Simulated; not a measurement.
Program: an electronic-structure code.

Input:

```yaml
crystal:
  periodic: [false, false, false]
  atoms:
    - { symbol: Si, position_ang: [-0.019062, -0.146453, 0.06316] }
    - { symbol: "N", position_ang: [-0.032388, 0.386189, 1.716762] }
    - { symbol: C, position_ang: [-1.263008, 0.047294, 2.501133] }
    - { symbol: H, position_ang: [-2.158957, 0.265373, 1.896179] }
    - { symbol: H, position_ang: [-1.29784, -1.015693, 2.81821] }
    - { symbol: H, position_ang: [-1.289988, 0.675577, 3.408979] }
    - { symbol: C, position_ang: [1.207042, 0.149487, 2.522905] }
    - { symbol: H, position_ang: [1.318663, -0.907444, 2.841229] }
    - { symbol: H, position_ang: [2.086422, 0.436561, 1.922554] }
    - { symbol: H, position_ang: [1.171529, 0.781047, 3.427605] }
    - { symbol: Cl, position_ang: [1.599434, 0.805043, -0.878172] }
    - { symbol: H, position_ang: [-1.266914, 0.212045, -0.580816] }
    - { symbol: Cl, position_ang: [0.262768, -2.235725, -0.192928] }
basis:
  gaussian: { orbitals: STO-3G }
hamiltonian:
  xc: r2scan
  dispersion: d4
md:
  timestep: 2.0
  n_steps: 25
  ensemble: langevin
  temperature: 1500.0
  initial_velocities: maxwell_boltzmann
  seed: 233344
```

Run as:

```bash
$ dft run input.yaml --threads 1 --pin off --max-ram 2048MiB --backend cpu --events-out ev --progress --plain --runs-dir out
```

Task: What happens when this is run?

Result: The program refused the input.

```
Error: YAML parse error: error: line 25 column 13: unknown variant `langevin`, expected one of nve, nve_milne, nvt_langevin, nvt_nose_hoover, npt_langevin
  --> <input>:25:13
   |
23 |   timestep: 2.0
24 |   n_steps: 25
25 |   ensemble: langevin
   |             ^ unknown variant `langevin`, expected one of nve, nve_milne, nvt_langevin, nvt_nose_hoover, npt_langevin
26 |   temperature: 1500.0
27 |   initial_velocities: maxwell_boltzmann
```

Time and hardware: the r2SCAN-D4/STO-3G dynamics run behind this (13 atoms in its input) lasted 0.02 s of wall time on one thread of AMD EPYC 9R45 (Zen 5). The host was shared, so the time is rough. The program was a development build.
